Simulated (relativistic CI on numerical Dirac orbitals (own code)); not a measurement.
What each ingredient does to the levels of Fr⁶⁹⁺

Base calculation: Dirac-Coulomb-Breit CI, orbitals from a KLI potential per configuration, QED by a radiative potential, unscaled Slater integrals.

Configurations in the expansion (outside the closed core [Ne]): 3s²3p⁶, 3s²3p⁵3d, 3s3p⁶3d, 3s²3p⁵4s, 3s²3p⁵4p, 3s²3p⁵4d, 3s²3p⁵4f, 3s3p⁶4s, 3p⁶3d4p, 3s3p⁶4p, 3s3p⁶4d, 3s3p⁶4f, 3s²3p⁵5s, 3s²3p⁵5p, 3s²3p⁵5d, 3s²3p⁵5f, 3s²3p⁵5g, 3s3p⁶5s, 3s3p⁶5p, 3s²3p⁵6s, 3s3p⁶5d, 3p⁶3d², 3p⁵3d³, 3p⁵3d²4s, 3p⁵3d²4p, 3p⁵3d²4d, 3p⁵3d²4f, 3p⁶3d4s, 3p⁵3d4s², 3p⁵3d4s4p, 3p⁵3d4s4d, 3p⁵3d4s4f, 3p⁶4s², 3p⁵4s²4p, 3p⁵4s²4d, 3p⁵4s²4f. Double excitations out of closed p, d and f shells are left out; levels of such configurations are missing from the list, as are those of other unlisted configurations, and high levels can miss mixing partners. These lack a partner that the ground configuration has and come out too high: 3s²3p⁵5s, 3s²3p⁵5p, 3s²3p⁵5d, 3s²3p⁵5f, 3s²3p⁵5g.

The lowest level and the first level of each name with at least 55 % of one term (blank where a level has no safe partner in the second run):

```tsv
Level	Base (eV)	Shift (eV)
3s²3p⁶ ¹S0	0.00	0.00
3s²3p⁵3d ³P°0	293.45	+2.55
3s²3p⁵3d ³P°1	308.59	+1.19
3s²3p⁵3d ³F°4	468.92	+1.15
3s²3p⁵3d ³D°3	489.87	-0.86
3s²3p⁵3d ¹P°1	526.49	-4.43
3s²3p⁵3d ³F°2	1069.23	+1.00
3s3p⁶3d ³D1	1355.46	+0.72
3s3p⁶3d ³D2	1364.42	-0.15
3s3p⁶3d ³D3	1521.48	+0.75
3s3p⁶3d ¹D2	1539.09	-1.04
3p⁶3d² ³F2	2731.26	+0.84
3p⁶3d² ³P0	2762.84	-2.06
3p⁶3d² ³F3	2892.33	+1.32
```

At this charge energies of transitions that change n are usually good to better than 1 %, and those within a shell (Δn = 0) to a few per cent.

(1) One thing was changed in a second run, which moved the levels as shown. Which?
A. QED terms removed
B. configuration mixing switched off
C. Breit term removed
D. valence Slater integrals scaled by 0.9

## Answers

(1) D. Valence Slater integrals scaled by 0.9. Scaling acts on the splittings between terms and on the mixing, and leaves the fine structure of pure LS terms nearly alone; in jj coupling it moves the levels of one term differently.

LS names give the leading component of a level, which can be under half, so a name can repeat, a term be missing and a line seem to break the LS rules.

Run times: of two timed runs behind this, the shorter needed 4.1 s of wall time and the longer 4.2 s, on one thread of Arm Neoverse V1. The hosts were shared with other jobs, which can slow a run.
